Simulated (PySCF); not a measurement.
**UHF on Am(63+) (americium, charge +63)**

Configuration: [Ar] 3d10 4s2 4p2, high-spin 3P determinant. Computed with PySCF 2.14 in an uncontracted even-tempered set (18 s from 10 bohr⁻², ratio 2.5; 14 p from 13 bohr⁻², ratio 2.5; 7 d from 23 bohr⁻², ratio 2.5; 4 f from 61 bohr⁻², ratio 2.7; 4 g from 92 bohr⁻², ratio 2.7), with scalar relativity by spin-free X2C-1e.

```json
{
 "Total energy": "-26966.072600 hartree",
 "One-electron energy": "-30946.2690 hartree",
 "Hartree (Coulomb) energy": "4336.1944 hartree",
 "Exchange energy": "-355.9980 hartree",
 "⟨S²⟩": "2.0004",
 "⟨L²⟩": "2.001",
 "Sum of ⟨r⟩": "3.979 bohr",
 "Sum of ⟨r²⟩": "0.7702 bohr²",
 "Traceless quadrupole moment −½Σ⟨3z² − r²⟩ along its main axis": "0.0384 e·bohr²"
}
```

| shell | electrons | mean orbital energy (eV) | spread (eV) | rms radius, mean of both spins (bohr) |
| --- | --- | --- | --- | --- |
| 1s α | 1 | -129714.6 | 0 | 0.0145 |
| 1s β | 1 | -129707.8 | 0 | 0.0145 |
| 2s α | 1 | -27868.0 | 0 | 0.0588 |
| 2s β | 1 | -27864.3 | 0 | 0.0588 |
| 2p α | 3 | -23772.0 | 3.214 | 0.0559 |
| 2p β | 3 | -23764.9 | 4.443 | 0.0559 |
| 3s α | 1 | -9892.7 | 0 | 0.148 |
| 3s β | 1 | -9885.8 | 0 | 0.148 |
| 3p α | 3 | -8729.0 | 2.562 | 0.152 |
| 3p β | 3 | -8719.4 | 7.982 | 0.152 |
| 3d α | 5 | -7723.9 | 3.755 | 0.139 |
| 3d β | 5 | -7719.3 | 7.148 | 0.139 |
| 4s α | 1 | -4819.7 | 0 | 0.296 |
| 4s β | 1 | -4782.3 | 0 | 0.296 |
| 4p α | 2 | -4385.0 | 0 | 0.310 |

Spin-orbit coupling is strong in this species (close to jj coupling), so the high-spin LS determinant is a model state, not a physical level.

Densities and radii are taken from the X2C orbitals without a picture-change correction, which distorts them close to the nucleus.

Spin-orbit constants ζ (cm⁻¹) from the X2C one-electron operator on these orbitals: bare nucleus, nucleus screened by l(l+1)(2l+1)/3 electrons, and screened by the Breit-Pauli mean field of the electrons.

```csv
shell,bare,screened nucleus,mean field
2p,21210000,20760000,20640000
3p,5223000,5113000,5087000
3d,780100,698000,685400
4p,1789000,1752000,1744000
```

To first order the Landé constant is A = 871900 cm⁻¹, so the lowest level has J = 0 and lies 216 eV below the centre of the term. This holds in LS coupling only, and this species is close to jj coupling.
